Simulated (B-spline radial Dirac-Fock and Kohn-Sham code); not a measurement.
X-ray scattering factor of Gd

System: the free gadolinium atom in the configuration 1s2 2s2 2p6 3s2 3p6 3d10 4s2 4p6 4d10 4f8 5s2 5p6 6s2 (an excited configuration).

Model: relativistic Hartree-Fock (Dirac-Fock) wave functions, averaged over the configuration. Program: an atomic code on a B-spline grid. f₀ is the Fourier transform of the spherical electron density, S the Waller-Hartree incoherent function, and s = sin θ/λ.

```
s (Å⁻¹)      f₀       S
      0  64.000   0.000
    0.1  59.575   4.724
   0.12  58.273   5.777
   0.14  56.956   6.840
   0.16  55.622   7.908
   0.19  53.590   9.483
   0.22  51.532  10.991
   0.26  48.804  12.896
   0.31  45.535  15.144
   0.36  42.519  17.248
   0.43  38.772  19.904
    0.5  35.521  22.225
   0.59  31.909  24.850
   0.69  28.474  27.473
   0.82  24.775  30.574
   0.96  21.672  33.600
   1.13  18.935  36.907
   1.33  16.701  40.263
   1.57  14.702  43.485
   1.85  12.662  46.325
   2.17  10.500  48.797
   2.56   8.307  51.156
   3.01   6.578  53.307
```

f₀ starts at the number of electrons, 64, and has fallen to half at s ≈ 0.59 Å⁻¹. The sum of ⟨r²⟩ over the electrons is 86.41 bohr². It fixes the forward electron scattering factor, f_e(0) = (a₀/3)Σ⟨r²⟩ = 15.242 Å.

Values without a named source are computed, but for edge energies of neutral atoms, which are taken from tables.
